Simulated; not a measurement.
Reactions of CH₈Si₂Te, SMILES `C[SiH2][Te][SiH3]`.

Gas-phase electronic energies from the program, PBE0-D4/def2-TZVP geometries. CBS: MP2 limit from def2 TZ/QZ plus the TZ coupled-cluster correction, frozen cores. This one scheme is used for every species. def2 core potentials past Kr. For Te, Ti outer-core shells are correlated without core-valence functions, which leaves a few kJ/mol of doubt a bond. Scalar relativity is left out up to krypton. Each species was taken in one conformer, which may not be the lowest.

Problem. Order these by ΔE at CCSD(T)/CBS, lowest first. (An estimate is asked.)
A. `C[SiH2][Te][SiH3]` + `CB(F)F` → `C[SiH2]CB(F)F` + `[SiH3][TeH]`
B. `C[SiH2][Te][SiH3]` + `NB(O)O[SiH3]` → `NB(O[SiH3])O[SiH3]` + `C[SiH2][TeH]`
C. `C[SiH2][Te][SiH3]` + `F[SiH2]N[SiH3]` → `F[SiH2]N([SiH3])[SiH3]` + `C[SiH2][TeH]`
D. `C[SiH2][Te][SiH3]` + `[SH][Ti]([Cl])([Cl])[Cl]` → `C[SiH2][S][Ti]([Cl])([Cl])[Cl]` + `[SiH3][TeH]`
E. `C[SiH2][Te][SiH3]` + `[NH2][ZnH]` → `C[SiH2][NH][ZnH]` + `[SiH3][TeH]`
F. `C[SiH2][Te][SiH3]` + `C=N` → `N=C[Te][SiH3]` + `C[SiH3]`

Solution. B (-22.5 kJ/mol), D (-14.2 kJ/mol), E (+3.5 kJ/mol), C (+12.1 kJ/mol), A (+63.8 kJ/mol), F (+90.5 kJ/mol).

Largest T1 diagnostic: 0.026, for `[SH][Ti]([Cl])([Cl])[Cl]`, so its coupled-cluster energy is less sure.

Wall times of runs on species here: PBE0-D4/def2-TZVP vibrational analysis (13 runs), 11 s to 3.7 min each. They ran on 2 to 4 threads of various AMD EPYC, Arm Neoverse and Intel Xeon processors (where recorded), plus one NVIDIA H100 GPU for 2 of the runs. Some shared hosts and GPUs; development build.
